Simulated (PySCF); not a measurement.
A homologous series of growing length: n-germane fluoro/fluoro. Isolated molecules, 0 K electronic values unless said otherwise. One relaxed conformer stands for each flexible species; it need not be the lowest. Strings in code marks are SMILES.

Delta-SCF ions had no search for a lower state. 

A: n = 1 (`[F][GeH2][F]`)
B: n = 4 (`[F][GeH2][GeH2][GeH2][GeH2][F]`)
C: n = 3 (`[F][GeH2][GeH2][GeH2][F]` (F–Ge–Ge–Ge torsion 178°, Ge–Ge–Ge–F torsion 178°))
D: n = 9 (`[F][GeH2][GeH2][GeH2][GeH2][GeH2][GeH2][GeH2][GeH2][GeH2][F]`)
E: n = 8 (`[F][GeH2][GeH2][GeH2][GeH2][GeH2][GeH2][GeH2][GeH2][F]`)
F: n = 7 (`[GeH2]([GeH2][GeH2][F])[GeH2][GeH2][GeH2][GeH2][F]`)

**Question.** Order them by vertical ionisation energy (Delta-SCF) (lowest first) at the level PBE-D3(BJ)/def2-TZVP // PBE-D3(BJ)/def2-SVP run with PySCF 2.14.0.

**Answer.** D (7.85 eV), E (8.01 eV), F (8.21 eV), B (9.15 eV), C (9.68 eV), A (12.02 eV)
